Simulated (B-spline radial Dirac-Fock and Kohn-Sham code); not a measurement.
These are calculated numbers from a radial B-spline solver; the model is Dirac-Fock energy differences between relaxed states, corrected for Breit and QED terms. Electron correlation is not included.

**Question.** An atom or ion in its tabulated ground configuration has these computed binding energies (the last is its least bound level). Which is it?

| level | binding energy (eV) |
| --- | --- |
| 2p3/2 | 24910.2 |
| 3p1/2 | 9237.9 |
| 3d3/2 | 6620.7 |
| 4d3/2 | 2287.7 |
| 4f5/2 | 1738.0 |
| 5p3/2 | 1217.4 |
| 5d | 1047.0 |

**Answer.** Sg³²⁺: Z = 106 with 74 electrons, [Xe] 4f14 5d6.

**Question.** Identify the element and charge state from the binding energies below (tabulated ground configuration; the least bound level is included).

```
level  binding energy (eV)
   1s              47042.6
   2s              10381.6
2p1/2              10013.2
2p3/2               9479.9
   3s               4198.7
```

**Answer.** Nd⁴⁸⁺: Z = 60 with 12 electrons, [Ne] 3s2. The hydrogen-like estimate √(E/Ry) = 58.8 for the K level lies 1.2 below Z (screening lowers it, relativity raises it); the outermost level, at 4198.7 eV, fixes the charge.

**Question.** An atom or ion in its tabulated ground configuration has these computed binding energies (the last is its least bound level). Which is it?

| level | binding energy (eV) |
| --- | --- |
| L1 | 34499.2 |
| L2 | 33588.4 |
| L3 | 27443.4 |
| M1 | 12997.6 |
| M2 | 12609.3 |
| M3 | 11028.9 |
| M4,5 | 10340.8 |

**Answer.** Md⁷⁷⁺: Z = 101 with 24 electrons, [Ar] 3d6.

**Question.** Identify the element and charge state from the binding energies below (tabulated ground configuration; the least bound level is included).

```
level  binding energy (eV)
    K                722.5
   L1                57.95
 L2,3                36.55
```

**Answer.** F⁺: Z = 9 with 8 electrons, [He] 2s2 2p4. The hydrogen-like estimate √(E/Ry) = 7.3 for the K level lies 1.7 below Z; the outermost level, at 36.55 eV, fixes the charge.

**Question.** Identify the element and charge state from the binding energies below (tabulated ground configuration; the least bound level is included).

```csv
level,binding energy (eV)
L3,4664.0
M1,1180.1
M2,1038.9
M3,982.2
M4,736.0
N3,235.7
N5,149.5
```

**Answer.** I⁷⁺: Z = 53 with 46 electrons, [Kr] 4d10.
